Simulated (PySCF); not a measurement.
## Diatomics of Br with the halogens

PBE with triple-zeta basis sets in PySCF, for the lowest determinant that a PBE0 search found; no spin–orbit coupling. De refers to high-spin ground-configuration atoms. A positive dipole means M(−)Br(+).

```tsv
M	basis	state (unpaired electrons)	Re (Å)	ωe (cm⁻¹)	De (eV)	μ (D)
F	def2-TZVPP	singlet (closed shell)	1.787	649	3.12	1.35
Cl	x2c-TZVPPall	singlet (closed shell)	2.161	429	2.66	0.51
Br	def2-TZVPP	singlet (closed shell)	2.311	314	2.49	n/a
I	x2c-TZVPPall	singlet (closed shell)	2.495	262	2.39	-0.63
At	x2c-TZVPPall	singlet (closed shell)	2.580	234	2.36	-1.25
```

The shortest bond is that of BrF (1.787 Å), the longest that of AtBr (2.580 Å).

The rows differ in basis set, which adds steps of its own.

Down a group the atoms grow and get heavier, so bonds lengthen and wavenumbers fall; this series shows no clear exception.

These are scalar-relativistic numbers at best; spin–orbit coupling would shift them, the dissociation energy most.
